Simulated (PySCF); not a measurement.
PySCF input:

```python
from pyscf import gto, scf, dft

mol = gto.M(
    atom='''
    Ga   -0.00000000   -0.00000000   -0.87130525
    Cl    0.00000000    0.00000000    1.58885075
    ''',
    basis='def2-tzvpd',
    charge=-1,
    spin=1,
    symmetry='C2v',
    verbose=4,
)

mf = dft.UKS(mol, xc='bp86').density_fit(auxbasis='def2-universal-jkfit')
mf.grids.level = 3
mf.conv_tol = 1e-9
mf.max_cycle = 100
mf.max_memory = 1500
mf.kernel()
if not mf.converged:
    mf = mf.newton()
    mf.kernel(mf.make_rdm1())
mf.analyze()
```

Question: Predict the final energy.

Answer: -2385.45127 Eh (BP86/def2-TZVPD).
